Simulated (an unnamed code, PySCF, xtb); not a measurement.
Energy difference R1 → P1, each structure at its B3LYP-D3(BJ)/def2-TZVP stationary point, reached from a drawn start; harmonic modes at that level show minima.
R1, FH7OSiSn (SMILES F.[SiH3][O][SnH3]) (charge 0, multiplicity 1, Z-matrix in Å and degrees):
```
O
Si 1 1.6482
H 2 1.4781 1 108.03
H 2 1.4835 3 109.85 1 -120.56
H 2 1.4835 3 109.85 4 -118.88
H 1 1.6263 2 124.37 3 0.11
F 6 0.9524 1 164.60 2 179.71
Sn 1 2.0118 6 103.12 7 -0.07
H 8 1.6992 1 104.43 6 -60.48
H 8 1.6992 9 115.06 1 -113.88
H 8 1.7080 9 113.64 10 -133.45
```
P1, FH7OSiSn (SMILES F[SiH3].[OH][SnH3]) (charge 0, multiplicity 1, Z-matrix in Å and degrees):
```
O
H 1 0.9618
Sn 1 1.9982 2 113.31
H 3 1.6999 1 105.10 2 145.35
H 3 1.7067 4 114.20 1 -118.51
H 3 1.7174 4 112.34 5 -127.50
F 1 2.7726 2 151.41 3 -108.89
Si 7 1.6180 1 76.23 2 -54.64
H 8 1.4712 7 110.32 1 -62.27
H 8 1.4730 9 113.24 7 -123.93
H 8 1.4825 9 109.31 10 -121.57
```

P less R. No zero-point or thermal terms; no spin–orbit coupling. One arrangement of each flexible species, with no search for the lowest. No counterpoise correction.

Programs: unnamed code (Gaussian basis) for Hartree–Fock, density functionals and correlated methods; PySCF for the D3/D4 terms; xtb for the GFN methods. All values are computed, each at the level named. Elements past Kr take the def2 small-core potentials, without spin–orbit coupling.

Problem. One of these levels gives -8.28 kcal/mol for the reaction energy. Which?
A. GFN1-xTB
B. B97M-V/def2-TZVPPD
C. B3LYP-D4/def2-TZVPPD
D. SVWN5/def2-TZVPPD

Solution. A, GFN1-xTB. The others give 1.81 (SVWN5/def2-TZVPPD), -2.76 (B97M-V/def2-TZVPPD), -0.59 (B3LYP-D4/def2-TZVPPD)

The unnamed code is an electronic-structure program.
